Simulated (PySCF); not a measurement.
Job file and geometry (Å, from PBE0-D3(BJ)/def2-SVP) of an NMR shielding run on SMILES CC(C)[AsH][SiH3], C3H11AsSi, PySCF 2.14.0, density-fitted response routines, GIAO KT2/pcSseg-2 NMR shielding, non-relativistic, gas phase; density fitting, a coarse starting grid and PySCF grid level 2 are the driver's defaults:

```
$ OMP_NUM_THREADS=1 python probes_run.py task.json out

{"job": {"kind": "nmr", "xc": "KT2", "basis": "pcSseg-2", "pop": false}, "charge": 0, "multiplicity": 1}
C     -1.727352     0.709234     0.475976
C     -1.039948    -0.649484     0.438676
C     -0.793956    -1.134365    -0.979829
As     0.574671    -0.589263     1.623044
Si     2.102563     0.478489     0.158337
H     -1.106492     1.486786     0.001363
H     -2.683310     0.674548    -0.072272
H     -1.942292     1.034996     1.505126
H     -1.681219    -1.381835     0.959309
H     -0.294006    -2.114062    -1.002262
H     -1.748297    -1.228509    -1.526229
H     -0.165824    -0.426799    -1.545356
H      1.103360    -1.975736     1.259071
H      3.392290     0.647764     0.895190
H      2.380582    -0.263782    -1.110393
H      1.582905     1.836244    -0.195595
```

Q: What does the program print?

A: 
```
coarse grid: 56480 points
cycle   1  E = -2659.9294922738  dE = -8.424e-01  |g| = 6.895e-01  |ddm| = 2.670e+00
cycle   2  E = -2659.8057097578  dE =  1.238e-01  |g| = 8.521e-01  |ddm| = 1.022e+00
cycle   3  E = -2659.9795634445  dE = -1.739e-01  |g| = 2.743e-01  |ddm| = 8.516e-01
cycle   4  E = -2659.9987157074  dE = -1.915e-02  |g| = 9.897e-02  |ddm| = 3.084e-01
cycle   5  E = -2660.0013162459  dE = -2.601e-03  |g| = 1.824e-02  |ddm| = 8.446e-02
cycle   6  E = -2660.0013766055  dE = -6.036e-05  |g| = 4.000e-03  |ddm| = 1.643e-02
cycle   7  E = -2660.0013799746  dE = -3.369e-06  |g| = 1.482e-03  |ddm| = 6.777e-03
final grid: 117720 points
cycle   8  E = -2660.0014524998  dE =  1.015e-06  |g| = 2.462e-03  |ddm| = 8.698e-03
cycle   9  E = -2660.0014485033  dE =  3.997e-06  |g| = 4.328e-03  |ddm| = 9.067e-03
cycle  10  E = -2660.0014546772  dE = -6.174e-06  |g| = 2.645e-04  |ddm| = 5.464e-03
cycle  11  E = -2660.0014546925  dE = -1.529e-08  |g| = 3.231e-05  |ddm| = 2.777e-04
cycle  12  E = -2660.0014546927  dE = -2.547e-10  |g| = 1.162e-05  |ddm| = 4.628e-05
converged SCF energy = -2660.0014546927

GIAO shielding tensors (ppm)
atom      isotropic    diamagn.    paramagn.     s11        s22        s33       span
  0 C      158.751     242.623     -83.872    141.112    151.137    184.003     42.891
  1 C      151.845     238.785     -86.941    140.471    154.708    160.356     19.885
  2 C      150.301     244.711     -94.410    128.501    144.127    178.275     49.774
  3 As    1628.951    2883.347   -1254.395   1421.835   1481.610   1983.408    561.573
  4 Si     444.682     882.483    -437.801    425.080    439.596    469.369     44.289
  5 H       30.072      31.860      -1.788     25.519     30.159     34.539      9.020
  6 H       29.978      28.995       0.983     25.850     26.927     37.157     11.307
  7 H       29.719      29.287       0.431     24.859     27.997     36.300     11.442
  8 H       28.800      29.260      -0.460     24.784     26.890     34.724      9.940
  9 H       29.632      30.885      -1.253     25.195     28.095     35.607     10.412
 10 H       29.593      29.574       0.019     25.113     26.658     37.009     11.897
 11 H       29.767      32.908      -3.140     25.477     30.444     33.380      7.904
 12 H       28.078      30.634      -2.556     22.193     24.085     37.956     15.763
 13 H       27.340      28.111      -0.771     23.914     24.835     33.270      9.356
 14 H       26.844      29.126      -2.283     23.020     25.254     32.257      9.237
 15 H       27.234      29.307      -2.072     23.608     25.927     32.168      8.561
```

Relativistic effects, spin–orbit coupling among them, are left out; they matter for As and for the light atoms bonded to it.

Size and cost of the density-fitted run: 368 basis functions, 98 s wall time on 1 thread of an Arm Neoverse V1, shared host; peak memory 1.3 GiB.
